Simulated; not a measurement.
**One elementary step**

Start structure (CH₈O₂Si, closed shell), relaxed at PBE0-D4/def2-TZVP:

Si1  (-2.031, 0.412, -0.144)
O2  (-1.102, -0.247, 1.065)
H3  (-2.183, 1.879, 0.032)
H4  (-1.313, 0.108, -1.400)
H5  (-3.382, -0.209, -0.153)
H6  (0.763, 0.211, 0.749)
O7  (1.575, 0.563, 0.363)
C8  (2.147, -0.433, -0.446)
H9  (-1.437, -0.195, 1.962)
H10  (2.433, -1.325, 0.127)
H11  (1.480, -0.748, -1.260)
H12  (3.050, -0.016, -0.894)
(Å)

The step: SiH₄O ([OH][SiH3]) + CH₄O ([CH3][OH]) → CH₆OSi ([CH3][O][SiH3]) + H₂O; bonds formed: Si1–O7, O2–H6; bonds broken: Si1–O2, H6–O7. Computed with an electronic-structure code (basis: def2-TZVPP and def2-QZVPP); correlated methods freeze the cores. Extrapolation: Hartree–Fock as exp(−7.88 √X), correlation as X^−2.97. Energies below are by CCSD(T) at an estimated basis limit (MP2 extrapolated from triple and quadruple zeta, plus CCSD(T) − MP2 in triple zeta).

**Question.** What are the electronic barrier and the energy of the step, from the start structure to the end structure? (To be estimated.)

**Answer.** Computed: Barrier 116.4 kJ/mol; step energy -7.5 kJ/mol (downhill); reverse barrier, their difference, 123.9 kJ/mol. Barrier and step energy count from the start structure, the reverse barrier from the end structure.

The saddle point: One imaginary mode of 821i cm⁻¹.
```
  pair  start (Å)  saddle (Å)  end (Å)
Si1–O7       3.64        1.85     1.65
 O2–H6       1.95        1.32     0.97
Si1–O2       1.66        1.89     4.23
 H6–O7       0.97        1.11     1.92
```

Zero-point energy (harmonic, PBE0-D4): ZPE is 241.0 kJ/mol at the start and 236.1 kJ/mol at the saddle, so the barrier goes from 116.4 to 111.6 kJ/mol.

No T1 diagnostic of these runs exceeds 0.012.

Labels in which every atom is bracketed show which atoms are joined, not bond orders.

For scale, one of the runs: CCSD(T)/def2-TZVPP, 247 basis functions, launched by `dft run in.yaml --threads 4 --pin off --events-out ev --progress --plain --max-ram 9574MiB`. Hardware: 4 CPU threads of an Arm Neoverse V2, shared host. Wall time 90 s; peak host memory 5.2 GiB.
